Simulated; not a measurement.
Gas-phase electronic energies from the program, PBE0-D4/def2-TZVP geometries. CCSD(T)/CBS adds triple-zeta CCSD(T) − MP2 to the extrapolated MP2 energy (def2 sets, frozen cores). Functionals use def2-TZVPP. Elements past krypton have def2 core potentials. For I outer-core shells are correlated without core-valence functions, which leaves a few kJ/mol of doubt a bond. Each species was taken in one conformer, which may not be the lowest.

Reaction (cleavage of the Si–Si bond): `CO[Si](N)(F)[SiH3]` + HI → `[SiH3]I` + `CO[SiH](N)F`

CCSD(T)/CBS gives -0.98 eV.

Question: Another level gave -0.90 eV. Which?
A. HF/def2-TZVPP
B. CCSD(T)/def2-TZVPP
C. SCS-MP2/def2-TZVPP
D. B2PLYP/def2-TZVPP

Answer: B. CCSD(T)/def2-TZVPP -0.90, SCS-MP2/def2-TZVPP -1.04, B2PLYP -0.98, HF/def2-TZVPP -1.15 eV.

Largest T1 diagnostic among the species: 0.012.

From PBE to PBE0 (25 % exact exchange), in def2-TZVPP and without D4, ΔE moves by −0.09 eV. In def2-TZVPP, CCSD(T) changes the Hartree–Fock value by +0.25 eV (the triples alone add +0.03 eV) and MP2 changes it by +0.10 eV. The D4 term adds +0.06 eV with B3LYP and +0.04 eV with PBE0; it sums over pairs of atoms, weighted by their polarisabilities, and B3LYP, whose exchange is more repulsive, gets the larger term.

B3LYP here is the variant with VWN-RPA as its local correlation; programs differ in this.

CCSD(T)/CBS has its own doubt, a few kJ/mol and more with outer-core shells, so smaller differences from it don't rank the levels.

Wall-clock times of runs on species here (2 to 14 atoms): PBE0-D4/def2-TZVPP single point (4 runs), 0.35 to 3.3 s each on 2 to 4 threads, plus one NVIDIA H100 GPU for one of the runs; PBE0-D4/def2-TZVP vibrational analysis (3 runs), 3.6 to 87 s each on 2 to 4 threads. The processor was AMD EPYC 7R13 (where recorded). Some hosts and some GPUs were shared, so the times are rough. The program was a development build.
